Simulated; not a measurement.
The aim was a calculation of C$_{4}$H$_{5}$ (SMILES C1=CC[CH-]1), charge -1, singlet, at a GFN2-xTB geometry (a gas-phase anion, which may not be bound at this level) with CCSD/3-21G run with an electronic-structure code.

The program was given this input:
Input:
```yaml
crystal:
  periodic: [false, false, false]
  atoms:
    - {symbol: C, position_ang: [-0.00335947, -0.71313637, 0.73014498]}
    - {symbol: C, position_ang: [0.05807930, 0.67991703, 0.79159473]}
    - {symbol: C, position_ang: [-0.05867858, -0.80712934, -0.66134835]}
    - {symbol: C, position_ang: [0.00338121, 0.71775244, -0.73487114]}
    - {symbol: H, position_ang: [-0.00697050, -1.47967539, 1.51496629]}
    - {symbol: H, position_ang: [-0.48704778, 1.36116449, 1.45853372]}
    - {symbol: H, position_ang: [0.48642934, -1.49244489, -1.32412223]}
    - {symbol: H, position_ang: [0.89376966, 1.13784104, -1.23176299]}
    - {symbol: H, position_ang: [-0.88271553, 1.20869220, -1.17073608]}
basis:
  gaussian:
    orbitals: 3-21G.json
correlation: {method: ccsd}
```
The basis file holds 3-21G in the JSON format of the Basis Set Exchange.

It wrote (shortened):

```
Functional definition: HF
619 factors; integrals over basis functions are off by at most 9.5e-4 eV
mean field evaluation 1: about -4171.8183 eV, gradient 1.9e1 eV
mean field evaluation 2: about -4172.1886 eV, gradient 1.9e1 eV
mean field evaluation 4: about -4173.3592 eV, gradient 1.9e0 eV
mean field evaluation 8: about -4173.3687 eV, gradient 1.6e-4 eV
mean field evaluation 16: about -4173.3777 eV, gradient 6.4e-1 eV
mean field evaluation 32: about -4173.3660 eV, gradient 8.9e-1 eV
mean field evaluation 64: about -4173.3825 eV, gradient 1.9e-1 eV
mean field -4173.38688933 eV, -153.3691393598 hartree, gradient 2.6e-6 eV, S^2 0.750000; 5 other end points of the search recorded, 0 dependent functions left out
mean field evaluation 96: about -4173.6165 eV, gradient 4.6e0 eV
determinant -4173.38688933 eV, -153.3691393598 hartree, with singles and doubles -4184.10461033 eV, -153.7630083415 hartree
determinant -4173.36872019 eV, -153.3684716562 hartree, with singles and doubles -4184.10793772 eV, -153.7631306210 hartree
determinant -4173.38688933 eV, -153.3691393598 hartree, with singles and doubles -4184.10682098 eV, -153.7630895814 hartree
determinant -4173.36872019 eV, -153.3684716562 hartree, with singles and doubles -4184.10767975 eV, -153.7631211407 hartree
4 core orbitals not correlated
reference -4173.36872019 eV, -153.3684716562 hartree; 11, 10 occupied and 31, 32 virtual orbitals, 619 factors
second order -9.51051060 eV of doubles, -0.21141557 eV of singles
cycle   1  -10.73894565 eV  change    1.4e-5 eV  update   3.3e-6
Total energy: -4184.10766584 eV, -153.7631206296 hartree
```

Problem. What went wrong, and how is it mended?

Solution. The charge was typed as 0. The run ends without an error, but with the wrong result: -153.76312 Eh against -153.72087 Eh for the correct input (-26.51 kcal/mol). Signs: <S^2> 0.75 in place of 0.00. Mend: total_charge -1.
```diff
     orbitals: 3-21G.json
+total_charge: -1
+magnetization: {spin_polarized: false}
 correlation: {method: ccsd}
```
